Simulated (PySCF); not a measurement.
## What settings do to a single point of [La(H2S)]3+

The sound run of [La(H2S)]3+ (singlet) uses PySCF 2.14.0, RKS BP86, La lcecp-1-SVP with ECP46, S def2-SVP, H def2-SVP; non-relativistic Hamiltonian with scalar-relativistic core potentials where named; density fitting; no spin-orbit coupling, grid (50, 194), threshold 1e-8 Eh and 55 cycles, at the relaxed geometry:

```xyz
4

La    0.0000   -0.0009   -0.5597
S     0.0000   -0.0103    2.3786
H     1.0482    0.7382    2.9039
H    -1.0482    0.7382    2.9039
```

There La1 has a Mulliken charge of 2.37 e and the dipole about the centre of mass is 1.90 D. Each run below changes one thing and starts from free metal ions and neutral atoms unless it says otherwise; with 55 cycles, smearing, a level shift and second-order steps follow where DIIS fails, and their cycles count. Energy shifts count from the sound run. On f atoms grids over 110 angular points are at least (60, 302).

```tsv
change	outcome	cycles	energy shift (eV)	largest force component (eV/Å)	charge on La1 (e)	dipole about the centre of mass (D)
grid (99, 590)	converged	12	0.0000	0.01	2.37	1.90
spin (2S) set to 1, limit 66 cycles	refused	–	–	–	–	–
start from the bare core Hamiltonian, limit 63 cycles	converged	24	0.0000	0.02	2.37	1.90
all coordinates × 1.12	converged	14	0.65	2.30	2.37	2.30
```

**Question.** How does the run with this change end: threshold 0.0001?

**Answer.** outcome converged, cycles 9, energy shift (eV) 0.0001, largest force component (eV/Å) 0.03, charge on La1 (e) 2.37, dipole about the centre of mass (D) 1.92.

Forces carry noise of the integration grid, about 0.01 to 0.03 eV/Å.

Timing: 6 of the runs behind this (PySCF; inputs of 4 atoms) needed 1.4 to 6.9 s of wall time each (median 2.6 s), on 2 threads of Arm Neoverse V2. The hosts were shared, so the times are rough.
